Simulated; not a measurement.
Values are calculated unless marked as measured or tabulated.
All-electron atom: Xe5+ in [Kr] 4d10 5s2 5p1.

Code: a radial shooting solver on a logarithmic mesh with Libxc functionals. Model: non-relativistic Kohn-Sham, LB94 model potential, spin-polarised, spherical densities, point nucleus; open shells are filled with parallel spins first (spin-orbit coupling, left out, can overturn this in heavy ions); relativity is left out, which matters for an element this heavy.

Energy parts (eV):
part                   energy
kinetic            197156.536
electron-nucleus  -464405.189
Hartree             75441.912
(The LB94 potential has no energy functional, so no total or exchange-correlation energy is given.)

Orbitals (lengths in bohr, moments of r in powers of bohr; r(max) is where P^2 peaks):
1s up: occ. 1; eigenvalue (eV) -33131.33; r(max) 0.01864; <r> 0.02811; <1/r> 53.51
1s down: occ. 1; eigenvalue (eV) -33131.34; r(max) 0.01864; <r> 0.02811; <1/r> 53.51
2s up: occ. 1; eigenvalue (eV) -5096.207; r(max) 0.1028; <r> 0.1208; <1/r> 12.30
2s down: occ. 1; eigenvalue (eV) -5096.170; r(max) 0.1028; <r> 0.1208; <1/r> 12.30
2p up: occ. 3; eigenvalue (eV) -4805.137; r(max) 0.08027; <r> 0.1028; <1/r> 12.33
2p down: occ. 3; eigenvalue (eV) -4805.075; r(max) 0.08027; <r> 0.1028; <1/r> 12.33
3s up: occ. 1; eigenvalue (eV) -1103.171; r(max) 0.2925; <r> 0.3199; <1/r> 4.494
3s down: occ. 1; eigenvalue (eV) -1103.137; r(max) 0.2925; <r> 0.3199; <1/r> 4.494
3p up: occ. 3; eigenvalue (eV) -978.5757; r(max) 0.2790; <r> 0.3100; <1/r> 4.429
3p down: occ. 3; eigenvalue (eV) -978.5367; r(max) 0.2790; <r> 0.3100; <1/r> 4.429
3d up: occ. 5; eigenvalue (eV) -746.1459; r(max) 0.2263; <r> 0.2803; <1/r> 4.310
3d down: occ. 5; eigenvalue (eV) -746.1104; r(max) 0.2262; <r> 0.2803; <1/r> 4.310
4s up: occ. 1; eigenvalue (eV) -251.4709; r(max) 0.6879; <r> 0.7464; <1/r> 1.850
4s down: occ. 1; eigenvalue (eV) -251.3923; r(max) 0.6880; <r> 0.7470; <1/r> 1.849
4p up: occ. 3; eigenvalue (eV) -207.4610; r(max) 0.7048; <r> 0.7762; <1/r> 1.754
4p down: occ. 3; eigenvalue (eV) -207.4248; r(max) 0.7050; <r> 0.7771; <1/r> 1.752
4d up: occ. 5; eigenvalue (eV) -131.6364; r(max) 0.7450; <r> 0.8601; <1/r> 1.535
4d down: occ. 5; eigenvalue (eV) -131.7163; r(max) 0.7457; <r> 0.8620; <1/r> 1.532
5s up: occ. 1; eigenvalue (eV) -79.1345; r(max) 1.583; <r> 1.709; <1/r> 0.7726
5s down: occ. 1; eigenvalue (eV) -79.4513; r(max) 1.577; <r> 1.698; <1/r> 0.7785
5p up: occ. 1; eigenvalue (eV) -66.5198; r(max) 1.726; <r> 1.873; <1/r> 0.6998
5p down: occ. 0; eigenvalue (eV) -66.6815; r(max) 1.715; <r> 1.860; <1/r> 0.7069

The highest occupied level is 5p up at -66.520 eV. The configuration is held as typed, so some empty levels lie below it. For comparison, the ionisation energy in NIST's Atomic Spectra Database is 66.70 eV (measured). In exact Kohn-Sham theory the highest level is minus the ionisation energy, but local and semilocal functionals leave it too shallow, through self-interaction and a potential that decays too fast; potentials with the right tail come closer. The density falls to 0.001 e/bohr^3 at r = 3.22 bohr. The spin density at the nucleus is -0.4356 e/bohr^3 (1s -0.0843, 2s 0.0949, 3s 0.1183, 4s 0.3068, 5s -0.8712). Summed over all electrons, <r^2> = 26.32 bohr^2, which gives a Langevin (diamagnetic) susceptibility term of -20.8 x 10^-6 cm^3/mol. Spin moment in Bohr magnetons: 1.

The calculation behind this took 0.2 s of wall time on one thread (processor not recorded).
